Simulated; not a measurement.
The same path of Cl₃FGaH (6 atoms, charge 0, multiplicity 1) was run 3 times with different band settings. Lost on the way: F5–H6. Made: Cl2–H6.

Level of theory: RKS B3LYP-D4/def2-SVP.

Relaxed end points:

```xyz
6
Properties=species:S:1:pos:R:3
Ga 0.010 -0.003 0.073
Cl 0.009 0.372 2.231
Cl 1.870 0.178 -0.970
Cl -1.864 0.101 -0.956
F 0.059 -2.091 0.725
H 0.062 -1.869 1.647
```

```xyz
6
Properties=species:S:1:pos:R:3
Ga 0.019 -0.475 -0.275
Cl 0.021 0.005 2.352
Cl 1.879 0.329 -0.950
Cl -1.878 0.249 -0.935
F 0.058 -2.128 0.381
H 0.048 -1.292 2.177
```

Common settings: movable images 9; climbing image yes; start path through a guess of the saddle point; force threshold 0.03 eV/Å; end points relaxed.

| run | spring | optimiser | iteration limit | largest step |
| --- | --- | --- | --- | --- |
| 1 | 5.0 eV/Å² | quadratic models (default) | 38 | default |
| 2 | 5.0 eV/Å² | lbfgs | 42 | 0.02 Å |
| 3 | 0.5 eV/Å² | quadratic models (default) | 49 | default |

(1) What does each run give, and how far can it be trusted?

Results:

(1) Run 1: converged after 6 iterations, highest image 0.438 eV above the first end. A vibrational analysis at the climbing image gives one clearly imaginary mode, 402i cm⁻¹: a first-order saddle point.
Run 2: converged after 33 iterations, highest image 0.439 eV above the first end. Another band between the same ends (9 images) ends at a top of the same energy, where a vibrational analysis finds 1 clearly imaginary mode.
Run 3: converged after 7 iterations, highest image 0.439 eV above the first end. Another band between the same ends (9 images) ends at a top of the same energy, where a vibrational analysis finds 1 clearly imaginary mode.
The orbitals stay closed-shell, which can raise the energy where a bond breaks towards radicals; this wasn't checked here.

Wall times: B3LYP-D4/def2-SVP relaxation (2 runs, 6 atoms), 26 to 37 s each; B3LYP-D4/def2-SVP vibrational analysis, 84 s; B3LYP-D4/def2-SVP path search (3 runs, 6 atoms), 3.8 to 17 min each. They ran on 2 threads of Arm Neoverse V1. Launch command: `dft run input.yaml --threads 2 --pin off --max-ram 3072MiB --backend cpu --events-out ev --progress --plain --runs-dir out`. This isn't a like-for-like benchmark. The hosts were shared, and the program was a development build.
